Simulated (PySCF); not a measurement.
The vertical singlet excitations below were computed for one of the candidates. Theory: PySCF 2.14.0, density-fitted response routines, TDDFT wB97X-D/def2-SVPD, vertical, gas phase, core orbitals frozen in the response. Geometries: PBE0-D3(BJ)/def2-SVP, one conformer each. Relativistic effects are left out although some hold elements past zinc.

| state | E (eV) | f |
| --- | --- | --- |
| S1 | 4.56 | 0.0047 |
| S2 | 5.58 | 0.030 |
| S3 | 6.13 | 0.039 |
| S4 | 6.36 | 0.030 |
| S5 | 6.63 | 0.339 |
| S6 | 6.84 | 0.080 |
| S7 | 7.08 | 0.058 |
| S8 | 7.12 | 0.0052 |
| S9 | 7.38 | 0.101 |
| S10 | 7.52 | 0.037 |

Triplets computed (Tamm–Dancoff): 4.07, 4.39, 5.06, 5.90 eV.

Problem. Which candidate is it? All have the formula C5H10Se.
A. `CCCC(C)=[Se]`
B. `CCCCC=[Se]`
C. `C=CC[Se]CC`
D. `CC(C)CC=[Se]`
E. `C=CC[C@@H](C)[SeH]`

Solution. C. Its S1 lies at 4.56 eV; the nearest of the others has S1 at 4.87 eV. S1 is HOMO→LUMO (84%). Löwdin shares by element: HOMO selenium 72%, carbon 16% or more; LUMO carbon 44% or more, selenium 38% (atoms not listed hold the other 18%). At the same level the other candidates give, for their lowest levels:
- `C=CC[C@@H](C)[SeH]`: 4.87 eV (f 0.001); 5.69 eV (f 0.036); 6.70 eV (f 0.038); 6.90 eV (f 0.012); 7.13 eV (f 0.057); T1 4.45 eV; HOMO -8.33, LUMO 1.61 eV
- `CCCC(C)=[Se]`: 2.20 eV (f 0.000); 4.98 eV (f 0.258); 5.71 eV (f 0.003); 5.88 eV (f 0.040); 5.96 eV (f 0.083); T1 1.82 eV; HOMO -7.83, LUMO -0.44 eV
- `CC(C)CC=[Se]`: 2.07 eV (f 0.000); 5.20 eV (f 0.284); 5.71 eV (f 0.001); 5.92 eV (f 0.006); 6.07 eV (f 0.113); T1 1.64 eV; HOMO -7.99, LUMO -0.67 eV
- `CCCCC=[Se]`: 2.10 eV (f 0.000); 5.27 eV (f 0.312); 5.78 eV (f 0.002); 5.94 eV (f 0.013); 6.09 eV (f 0.120); T1 1.67 eV; HOMO -8.01, LUMO -0.64 eV

The values belong to the conformer `[CH2:1]=[CH:2][CH2:3][Se:4][CH2:5][CH3:6]`: C1–C2–C3–Se4 108°, C2–C3–Se4–C5 73°, C3–Se4–C5–C6 -94°.

Run times: 5 timed runs behind this (TDDFT wB97X-D/def2-SVPD; inputs of 16 atoms) needed 92 s to 2.4 min of wall time each (median 2 min), on one thread (processor not recorded).
